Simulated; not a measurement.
Reactions of AlH9N2Si2 (`[NH2][Al]([NH2])[SiH2][SiH3]`).

Computed with an electronic-structure code on PBE0-D4/def2-TZVP structures; ΔE is electronic, products minus reactants. CBS: MP2 limit from def2 TZ/QZ plus the TZ coupled-cluster correction, frozen cores. This one scheme is used for every species, atoms too. DFT in def2-TZVPP. Open shells (•) are unrestricted, without spin–orbit coupling. Spin–orbit coupling would lower the free atoms: a little for Al, Si. Elements past krypton have def2 core potentials. Bonds to Br, Te are less sure, by a few kJ/mol each and by 10 to 20 or more in all where they break to atoms, as the def2 sets lack core-valence functions. Scalar relativity is left out up to krypton. One conformer a species, not always the lowest.

```csv
reaction,ωB97M-V (kcal/mol),PBE-D4 (kcal/mol),PBE0-D4 (kcal/mol),CCSD(T)/CBS(def2) (kcal/mol)
`[NH2][Al]([NH2])[SiH2][SiH3]` + H–F → `[NH2][Al]([NH2])[F]` + disilane,-41.6,-34.9,-36.1,-39.9
`[NH2][Al]([NH2])[SiH2][SiH3]` + `BN` → `BN[SiH2][SiH3]` + `[NH2][AlH][NH2]`,-4.4,1.4,0.2,-3.5
`[NH2][Al]([NH2])[SiH2][SiH3]` + H₂Te → `[SiH3][SiH2][TeH]` + `[NH2][AlH][NH2]`,-11.1,-8.3,-9.2,-11.4
`[NH2][Al]([NH2])[SiH2][SiH3]` + HCl → `[NH2][Al]([NH2])[Cl]` + disilane,-37.1,-31.1,-33.1,-35.8
`[NH2][Al]([NH2])[SiH2][SiH3]` + `NCF` → `FCN[SiH2][SiH3]` + `[NH2][AlH][NH2]`,-5.7,0.0,-0.9,-4.2
`[NH2][Al]([NH2])[SiH2][SiH3]` → `[NH2][AlH][N]([SiH3])[SiH3]`,-24.3,-13.5,-16.1,-22.5
`[NH2][Al]([NH2])[SiH2][SiH3]` + HBr → `[NH2][Al]([NH2])[Br]` + disilane,-36.9,-31.0,-33.3,-36.0
`[NH2][Al]([NH2])[SiH2][SiH3]` + `CO[SiH2]S` → `[SiH3][SiH2]O[SiH2]S` + `[CH3][Al]([NH2])[NH2]`,-44.4,-37.6,-39.4,-43.9
`[NH2][Al]([NH2])[SiH2][SiH3]` + `NBS` → `NB(S)[SiH2][SiH3]` + `[NH2][AlH][NH2]`,6.2,7.4,7.7,6.9
`[NH2][Al]([NH2])[SiH2][SiH3]` → Al• + 9 H• + 2 N• + 2 Si•,1054.4,1054.2,1042.2,1055.1
```

Largest T1 diagnostic: 0.018, for Al•.

Wall times of runs on species here (2 to 14 atoms): PBE0-D4/def2-TZVPP single point (21 runs), 0.15 to 6 s each on 2 to 4 threads; PBE0-D4/def2-TZVP vibrational analysis (17 runs), 1.2 s to 3.1 min each on 2 to 4 threads, plus one NVIDIA H100 GPU for one of the runs. They ran on various AMD EPYC, Arm Neoverse and Intel Xeon processors (where recorded). Some hosts and some GPUs were shared with other jobs. The program was a development build.
